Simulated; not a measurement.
Species: Am III. Configuration: [Rn] 5f7. Method: scalar-relativistic Kohn-Sham, SCAN, spin-polarised, spherical densities, finite nucleus; open shells are filled with parallel spins first (spin-orbit coupling, left out, can overturn this in heavy ions); meta-GGA in the generalised Kohn-Sham scheme; Fermi nuclear charge, rms radius 5.9048 fm; computed with a radial shooting solver on a logarithmic mesh with Libxc functionals.

Normalised radial functions P(r) = r R(r), r in bohr:

```
   r/bohr * 6s down, o 5f up (the largest magnitude, 0.993, reaches the edge; | marks zero, & curves that meet)
 0.002986                             o  *
 0.004787                             o   *
 0.007675                             o  *
   0.0123                             o*
  0.01973                           * o
  0.03163                        *    o
   0.0507                          *  |o
  0.08129                             |  o  *
   0.1303                             |    *  o
   0.2089                    *        |            o
   0.3349                            *|      o
    0.537                 o           |              *
   0.8609    o            *           |
     1.38  *     o                    |
    2.195                 *o          |
    3.519                          o *|
    5.642                             &
    9.045                             &
```

6s down: eigenvalue -63.141 eV, 5 radial nodes at r = 0.0145, 0.0601, 0.155, 0.339, 0.733 bohr, <r> = 1.41 bohr, 90 % of the charge inside 2.02 bohr. 5f up: eigenvalue -17.301 eV, 1 radial node at r = 0.410 bohr, <r> = 1.30 bohr, 90 % of the charge inside 2.11 bohr.

The run behind this took 0.36 s of wall time on one thread (processor not recorded).
